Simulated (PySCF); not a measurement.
Identify the unknown among the candidates.

All candidates are C8H8O.

| technique | computed result |
| --- | --- |
| Polarisability | 101.7 au [B3LYP/def2-SVPD] |
| 13C NMR | chemical shifts (computed TMS as zero) by class: 187.6 (1 C), 165.7 (1 C), 150.4 (1 C), 141.0 (1 C), 140.0 (1 C), 139.1 (1 C), 138.4 (1 C), 28.8 (1 C) ppm [GIAO PBE0/pcSseg-1] |
| NMR, other nuclei | isotropic shieldings of nuclei other than C and H, by class: -259 (1 O) ppm [GIAO PBE0/pcSseg-1] |
| Dipole | 4.15 D [B3LYP/def2-SVPD] |
| Rotational structure | rotational constants A, B, C: 2.676, 1.638, 1.023 GHz [GFN2-xTB] |
| Triplet | lowest triplet excitation (Tamm–Dancoff): 2.45 eV [TDA B3LYP/def2-SVPD] |
| UV, strongest line | among the 8 lowest singlet transitions: S5 at 5.97 eV (208 nm, f = 0.396) [TDDFT B3LYP/def2-SVPD] |
| UV, first state | lowest singlet excitation: 3.48 eV (357 nm, f = 0.000) [TDDFT B3LYP/def2-SVPD] |
| 1H NMR | chemical shifts (computed TMS as zero) by class: 7.56 (1 H), 7.34 (1 H), 7.33 (1 H), 7.16 (1 H), 7.10 (1 H), 2.33 (3 H) ppm [GIAO PBE0/pcSseg-1] |

Electronic properties: PySCF, gas phase, density fitting. Levels stand in brackets. Isolated species at its GFN2-xTB geometry, gas phase. Each NMR value is the plain mean over a class of atoms that symmetry, rotation or inversion makes alike.

**Question.** Which candidate is it?
A. `OCc1cccc2c1C2`
B. `Cc1cccccc1=O`
C. `CC#Cc1c(CC)c1=O`

**Answer.** B. It is `Cc1cccccc1=O`. Numbering: `[CH3:1][c:2]1[cH:3][cH:4][cH:5][cH:6][cH:7][c:8]1=[O:9]`. Its formula, C8H8O, gives 5 degrees of unsaturation: 1 ring and 4 π bonds in the structure found (Kekulé form). 8 carbons fall into 8 classes; from least to most shielded: ring carbonyl carbon [C8] (187.6 ppm), unsaturated ring carbon [C2] (165.7 ppm), unsaturated ring CH carbon [C7] (150.4 ppm), unsaturated ring CH carbon [C4] (141.0 ppm), unsaturated ring CH carbon [C6] (140.0 ppm), unsaturated ring CH carbon [C5] (139.1 ppm), unsaturated ring CH carbon [C3] (138.4 ppm), carbon bonded to C and 3 H [C1] (28.8 ppm). Hydrogen classes from least to most shielded: 1 H on an unsaturated ring CH carbon, C3 (7.56 ppm), 1 H on an unsaturated ring CH carbon, C6 (7.34 ppm), 1 H on an unsaturated ring CH carbon, C7 (7.33 ppm), 1 H on an unsaturated ring CH carbon, C4 (7.16 ppm), 1 H on an unsaturated ring CH carbon, C5 (7.10 ppm), 3 H on a carbon bonded to C and 3 H, C1 (2.33 ppm, a mean of values up to 0.8 ppm apart in this geometry). The other shieldings belong to: -259 ppm, carbonyl oxygen [O9]. S1 is mainly HOMO−1→LUMO (weight 1.00); the largest Löwdin shares of the orbital it empties are 0.69 on the carbonyl oxygen, 0.11 on the ring carbonyl carbon, 0.07 on the unsaturated ring carbon and 0.07 on an unsaturated ring CH carbon, of the orbital it fills 0.17 on an unsaturated ring CH carbon, 0.17 on the unsaturated ring carbon, 0.16 on an unsaturated ring CH carbon and 0.15 on an unsaturated ring CH carbon. The optimised geometry has point group Cs and is an asymmetric top.

The others, at the same levels:
- `CC#Cc1c(CC)c1=O` fails: its computed 13C shifts are 171.3 (1 C), 162.0 (1 C), 152.0 (1 C), 127.7 (1 C), 70.5 (1 C), 25.5 (1 C), 13.8 (1 C), 7.3 (1 C) ppm, 1H shifts are 2.58 (2 H), 2.50 (3 H), 1.56 (3 H) ppm and rotational constant A is 3.130 GHz (against 2.676 GHz).
- `OCc1cccc2c1C2` fails: its computed lowest singlet excitation is 5.13 eV (242 nm, f = 0.042) (against 3.48 eV), lowest triplet excitation (Tamm–Dancoff) is 4.04 eV (against 2.45 eV) and strongest line among the 8 lowest singlet transitions is S8 at 6.59 eV (188 nm, f = 0.205) (against S5 at 5.97 eV).

Each candidate is one conformer, not necessarily the lowest. The conformers computed, where there is a choice (atom-mapped SMILES and torsion angles):
- `[CH3:1][C:2]#[C:3][c:4]1[c:5]([CH2:6][CH3:7])[c:8]1=[O:9]`: C4–C5–C6–C7 -175°
- `[OH:1][CH2:2][c:3]1[cH:4][cH:5][cH:6][c:7]2[c:8]1[CH2:9]2`: O1–C2–C3–C4 -54°, H–O1–C2–C3 -56°

Wall-clock times with 17 atoms in the input: PBE0/pcSseg-1 NMR shielding (2 runs), 28 to 29 s each; TDDFT B3LYP/def2-SVPD (2 runs), 40 to 58 s each; TDDFT PBE0/def2-SVPD, 1.8 min. They ran on one thread (processor not recorded). This isn't a like-for-like benchmark.
